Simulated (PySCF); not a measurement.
A species of formula CH9NSi2Te has this rotational fingerprint, computed with PBE0-D3(BJ)/def2-SVP geometry optimisation, gas phase, def2 core potentials past Kr in PySCF 2.14.0:

* Rotational constants: A = 2276, B = 1007, C = 844.0 MHz
* Dipole components: |μa| = 2.21 D, |μb| = 0.53 D, |μc| = 0.68 D
* Inertial defect: -124.90 u·Å²
* κ: -0.77

Task: Which structure is it? (One computed conformer of each.)
A. `[CH3:1][NH:2][SiH2:3][Te:4][SiH3:5]` with C1–N2–Si3–Te4 -63°, N2–Si3–Te4–Si5 -39°
B. `[CH3:1][Si@H:2]([NH2:3])[Te:4][SiH3:5]` with C1–Si2–N3–H 39° and -175°, C1–Si2–Te4–Si5 -99°
C. `[CH3:1][Si@H:2]([TeH:3])[SiH2:4][NH2:5]` with C1–Si2–Te3–H -67°, C1–Si2–Si4–N5 173°, Si2–Si4–N5–H -42° and 179°

Result: B. It is C[Si@H](N)[Te][SiH3], an asymmetric top, point group C1. The candidates at the same level (rigid rotor, commonest isotopes):

```csv
SMILES,A (MHz),B (MHz),C (MHz),μa (D),μb (D),μc (D),Δ (u·Å²),point group,rotor
C[Si@H]([TeH])[SiH2]N,2028,903.3,664.4,0.65,0.04,0.58,-47.95,C1,asymmetric top
C[Si@H](N)[Te][SiH3],2276,1007,844.0,2.21,0.53,0.68,-124.90,C1,asymmetric top
CN[SiH2][Te][SiH3],2063,1124,862.0,2.33,0.58,0.10,-108.23,C1,asymmetric top
```

`CN[SiH2][Te][SiH3]` has B 12 % too high; `C[Si@H]([TeH])[SiH2]N` has C 21 % too low. No structure here is proved a minimum.

Time and hardware: 3 timed runs behind this (PBE0-D3(BJ)/def2-SVP geometry optimisation; inputs of 14 atoms) took 87 s to 2.8 min of wall time each, on one thread of AMD EPYC 7R13 or Arm Neoverse V1. The hosts were shared with other jobs.
